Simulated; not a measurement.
Ga3+, configuration [Ne] 3s1.75 3p6 3d10 4s0.25 (fractional occupations, a model configuration). Calculated with a radial shooting solver on a logarithmic mesh with Libxc functionals: scalar-relativistic Kohn-Sham, r2SCAN, spin-polarised, spherical densities, finite nucleus; open shells are filled with parallel spins first; meta-GGA in the generalised Kohn-Sham scheme; Fermi nuclear charge, rms radius 3.9973 fm.

Unscreened Slater integrals over Kohn-Sham orbitals (cm^-1). They are taken over the spin-up orbitals.

integral    value
F0(4s,4s)  101560
F0(4s,3d)  127760
G2(4s,3d)   13932
F0(4s,3p)  129660
G1(4s,3p)  8720.0
F0(4s,3s)  130120
G0(4s,3s)  6337.1
F0(3d,3d)  262340
F2(3d,3d)  122090
F4(3d,3d)   76095
F0(3d,3p)  276050
F2(3d,3p)  130910
G1(3d,3p)  161060
G3(3d,3p)   98221
F0(3d,3s)  280860
G2(3d,3s)  122490
F0(3p,3p)  293370
F2(3p,3p)  146770
F0(3p,3s)  298570
G1(3p,3s)  197650
F0(3s,3s)  304250

The run behind this took 0.18 s (wall time) on one thread (processor not recorded).
